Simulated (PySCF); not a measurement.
Consider `CB(C)C` (C3H9B). Non-hydrogen atoms are numbered in `[CH3:1][B:2]([CH3:3])[CH3:4]`.

Computed at ωB97X-D3(BJ)/ma-def2-TZVP // PBE0-D3(BJ)/def2-SVP with PySCF (density fitting, grid level 2). The prefix ma- adds one diffuse s and one diffuse p function on all atoms but H. Zero-point and thermal terms (298.15 K, 1 bar) come from unscaled PBE0-D3(BJ)/def2-SVP harmonic frequencies, with soft modes damped to free rotors in the entropy.

What are the vertical and the adiabatic ionisation energy for forming the radical cation?

10.90 eV vertical and 9.86 eV adiabatic, the latter with zero-point energy.

Where does the unpaired spin of the relaxed radical cation sit?

C3 (methyl carbon) 0.36, C1 (methyl carbon) 0.36, B2 (boron) 0.17 (intrinsic atomic orbital populations).

How far is −ε(HOMO) from the vertical value by ΔSCF?

−ε(HOMO) = 11.01 eV, which is 0.12 eV above the ΔSCF value.

Differences come from unrounded values, so a last digit can differ from that of the printed terms.

---

Consider trifluoromethyl, `F[C](F)F` (CF3•, doublet). Optimised structure (Å), atoms numbered from 1:
```
F    -0.2110    1.2362   -0.1009
C     0.0129    0.0018    0.2818
F    -0.9583   -0.7996   -0.0849
F     1.1769   -0.4289   -0.1416
```

Energies: ωB97X-D3(BJ)/ma-def2-TZVP (PySCF, density fitting, integration grid level 2) on PBE0-D3(BJ)/ma-def2-SVP structures. Zero-point and thermal terms (298.15 K, 1 bar) come from unscaled PBE0-D3(BJ)/ma-def2-SVP harmonic frequencies, with soft modes damped to free rotors in the entropy.

Question: What are the vertical and the adiabatic ionisation energy for forming the singlet cation?

Answer: 11.06 eV vertical and 9.13 eV adiabatic, the latter with zero-point energy.

Question: What are the vertical and the adiabatic electron affinity for forming the singlet anion?

Answer: 0.35 eV vertical and 1.80 eV adiabatic, the latter with zero-point energy.

---

Consider hydrogen iodide, `I` (HI). Optimised structure (Å), atoms numbered from 1:
```
I     0.8121   -0.0057   -0.0058
H    -0.8056    0.0082   -0.0225
```

Energies: ωB97X-D3(BJ)/ma-def2-TZVP (PySCF, density fitting, integration grid level 2) on PBE0-D3(BJ)/def2-SVP structures. ωB97X-D3(BJ) is ωB97X-V with D3(BJ) in place of VV10. Zero-point and thermal terms (298.15 K, 1 bar) come from unscaled PBE0-D3(BJ)/def2-SVP harmonic frequencies, with soft modes damped to free rotors in the entropy.

(1) What are the vertical and the adiabatic ionisation energy for forming the radical cation?

(2) How far is −ε(HOMO) from the vertical value by ΔSCF?

Results:

(1) 10.65 eV vertical and 10.65 eV adiabatic, the latter with zero-point energy.

(2) −ε(HOMO) = 10.31 eV, which is 0.34 eV below the ΔSCF value.

Known limits: spin-orbit coupling is left out of the energies, which matters for open shells on the heavier atoms; atoms past Kr carry effective core potentials.

Cost: 3 timed runs behind this (inputs of 2 to 13 atoms) needed 12 s to 9.1 min of wall time each, on one thread of Arm Neoverse V1 or Arm Neoverse V2. The hosts were shared with other jobs.
